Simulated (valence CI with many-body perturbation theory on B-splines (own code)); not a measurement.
## Ds⁶¹⁺: what each term of the Hamiltonian does

Computed by configuration interaction combined with many-body perturbation theory (CI+MBPT): three valence electrons over a frozen Dirac-Fock core [Kr] 4d10, radial functions for each j: 8 s, 8 p, 9 d, 9 f, 6 g, 3 h, 2 i, with the one-electron correlation potential Σ1 (screened to all orders), the two-electron term Σ2, the three-electron term Σ3, Breit, model QED; selected single and double excitations, second order for the rest, scaled by the run's own slope (own B-spline code, finite nucleus).

No measured spectrum was set against this ion. As an estimate, large intervals hold to a few tenths of a per cent, small ones and those within an open d or f shell to about a per cent. Core correlation moves these levels by up to 11000 cm⁻¹, and in measured spectra 5 to 20 % of such shifts remained as error; rates that hang on mixing are uncertain with them. Only levels of the ground parity were solved; by the run's estimate the other parity begins above the list, which can be wrong where configurations are misplaced. The start configuration was taken from a lighter ion of the sequence.

Each rung adds one term. CI alone is the Dirac-Coulomb CI over the frozen core; QED comes last and gives the full result, which names the levels. Energies are above (4f5/2^3) J=9/2 on the same rung, in cm⁻¹.

Levels are named by their leading jj configuration (3d3/2^4 stands for four electrons in 3d with j = 3/2), which in mixed levels can hold well under half, so a name can repeat and another be missing. Letters in brackets count levels of one name in rising energy.

```csv
Level,CI alone
(4f5/2^3) J=3/2,79393
(4f5/2^3) J=5/2,132497
(4f5/2^2 4f7/2) J=11/2 [a],312112
(4f5/2^2 4f7/2) J=9/2 [a],352207
(4f5/2^2 4f7/2) J=13/2,388553
(4f5/2^2 4f7/2) J=5/2 [a],382788
(4f5/2^2 4f7/2) J=3/2 [a],384131
(4f5/2^2 4f7/2) J=7/2 [a],387893
(4f5/2^2 4f7/2) J=15/2,428978
(4f5/2^2 4f7/2) J=7/2 [b],426004
(4f5/2^2 4f7/2) J=5/2 [b],446439
(4f5/2^2 4f7/2) J=1/2,447676
(4f5/2^2 4f7/2) J=3/2 [b],448121
(4f5/2^2 4f7/2) J=11/2 [b],456524
(4f5/2^2 4f7/2) J=9/2 [b],490653
(4f5/2^2 4f7/2) J=7/2 [c],613921
```

Task: What do these energies become with core correlation, Breit and QED?

Result: (4f5/2^3) J=3/2 79810 (+417); (4f5/2^3) J=5/2 132497 (0); (4f5/2^2 4f7/2) J=11/2 [a] 308296 (-3816); (4f5/2^2 4f7/2) J=9/2 [a] 347912 (-4295); (4f5/2^2 4f7/2) J=13/2 378526 (-10027); (4f5/2^2 4f7/2) J=5/2 [a] 380059 (-2729); (4f5/2^2 4f7/2) J=3/2 [a] 383206 (-925); (4f5/2^2 4f7/2) J=7/2 [a] 383424 (-4468); (4f5/2^2 4f7/2) J=15/2 414131 (-14846); (4f5/2^2 4f7/2) J=7/2 [b] 422047 (-3956); (4f5/2^2 4f7/2) J=5/2 [b] 442454 (-3985); (4f5/2^2 4f7/2) J=1/2 442951 (-4725); (4f5/2^2 4f7/2) J=3/2 [b] 443775 (-4346); (4f5/2^2 4f7/2) J=11/2 [b] 445778 (-10746); (4f5/2^2 4f7/2) J=9/2 [b] 479356 (-11297); (4f5/2^2 4f7/2) J=7/2 [c] 604048 (-9874).

Task: How does the ionisation energy move along the ladder, and which term matters most?

Result: CI alone 3905.9, + Σ1 3910.0, + Σ2 3917.9, + Σ3 3918.0, + Breit 3915.8, + QED 3916.2 eV. The largest step is Σ2, 7.9 eV.

Run time: the calculation behind this took 80 s (wall time) on one thread of Intel Xeon at 2.3 GHz. The host was shared, so the time is rough.
